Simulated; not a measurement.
Reactions of GeH6O3Si, SMILES `O[SiH2][O][GeH2][OH]`.

Isolated molecules relaxed with PBE0-D4/def2-TZVP; ΔE leaves out vibrations. CBS: MP2 limit from def2 TZ/QZ plus the TZ coupled-cluster correction, frozen cores. This one scheme is used for every species. Functionals use def2-TZVPP. No spin–orbit coupling; open shells (•) take unrestricted orbitals. def2 core potentials past Kr. For Ge, Sb outer-core shells are correlated without core-valence functions, which leaves a few kJ/mol of doubt a bond. Scalar relativity is left out up to krypton. One conformer a species, not always the lowest.

| reaction | PBE0-D4 (kJ/mol) | B2PLYP (kJ/mol) | r2SCAN-D4 (kJ/mol) | PBE-D4 (kJ/mol) | CCSD(T)/CBS(def2) (kJ/mol) |
| --- | --- | --- | --- | --- | --- |
| `O[SiH2][O][GeH2][OH]` + `N[SiH3]` → `[OH][GeH2][NH][SiH3]` + `O[SiH2]O` | 24 | 29 | 28 | 23 | 25 |
| `O[SiH2][O][GeH2][OH]` + `N[SiH](O)O` → `O[SiH2]N[SiH](O)O` + `[OH][GeH2][OH]` | 43 | 52 | 46 | 40 | 49 |
| `O[SiH2][O][GeH2][OH]` + H₂ → `[OH][GeH3]` + `O[SiH2]O` | 32 | 37 | 40 | 33 | 41 |
| `O[SiH2][O][GeH2][OH]` + `F[C](F)F`• → `O[SiH][O][GeH2][OH]`• + `FC(F)F` | -67 | -61 | -61 | -70 | -65 |
| `O[SiH2][O][GeH2][OH]` + `C=[N][SbH2]` → `C=[N][SbH][SiH2]O` + `[OH][GeH2][OH]` | 97 | 116 | 107 | 88 | 109 |
| `O[SiH2][O][GeH2][OH]` + `N[Si](O)(Cl)Cl` → `O[SiH2]N[Si](O)(Cl)Cl` + `[OH][GeH2][OH]` | 47 | 56 | 50 | 44 | 52 |
| `O[SiH2][O][GeH2][OH]` + CH₃SH → `CS[SiH2]O` + `[OH][GeH2][OH]` | 50 | 64 | 55 | 43 | 61 |
| `O[SiH2][O][GeH2][OH]` + `O[SiH](F)F` → `O[SiH2]O[SiH](F)F` + `[OH][GeH2][OH]` | 2 | 2 | 2 | 2 | 2 |
| `O[SiH2][O][GeH2][OH]` + `[SiH3][SiH3]` → `O[SiH2][SiH3]` + `[OH][GeH2][O][SiH3]` | 37 | 36 | 38 | 36 | 37 |
| `O[SiH2][O][GeH2][OH]` + `O=C1C[SiH]1[SiH3]` → `O=C1C[SiH]1[SiH2]O` + `[OH][GeH2][O][SiH3]` | 35 | 34 | 36 | 34 | 35 |

Largest T1 diagnostic: 0.017, for `O=C1C[SiH]1[SiH3]`.

Wall times of runs on species here (2 to 13 atoms): PBE-D4/def2-TZVPP single point (25 runs), 0.1 to 7 s each on 2 to 4 threads, plus one NVIDIA H100 GPU for 2 of the runs; PBE0-D4/def2-TZVP vibrational analysis (16 runs), 0.15 s to 3 min each on 2 to 4 threads, plus one NVIDIA H100 GPU for one of the runs. They ran on various AMD EPYC, Arm Neoverse and Intel Xeon processors (where recorded). Some hosts and some GPUs were shared, and the program was a development build.
